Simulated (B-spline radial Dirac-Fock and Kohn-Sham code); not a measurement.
Characteristic X-ray lines: Rf⁶⁸⁺

System: the Rf⁶⁸⁺ ion, 1s2 2s2 2p6 3s2 3p6 3d10 4s2 4p6 (predicted ground configuration).

Calculated with a radial finite-basis atomic code, using Dirac-Fock (average of configuration) total-energy differences with a finite nucleus, the Breit interaction including its frequency dependence, and self-energy and vacuum-polarisation corrections. A line energy is the difference of two single-hole energies; the list is a selection of electric-dipole transitions between resolved j subshells. Electron correlation is not included.

```
 line  energy (eV)  wavelength (Å)
 K-N3     156106.2        0.079423
 K-N2     155501.1        0.079732
 K-M3     151035.4        0.082089
 K-M2     149267.6        0.083062
 K-L3     133960.7        0.092553
 K-L2     126843.1        0.097746
L1-N3      30256.0         0.40978
L1-N2      29650.8         0.41815
L2-N1      28444.7         0.43588
L1-M3      25185.1         0.49229
L2-M4      24841.6         0.49910
L1-M2      23417.3         0.52945
```
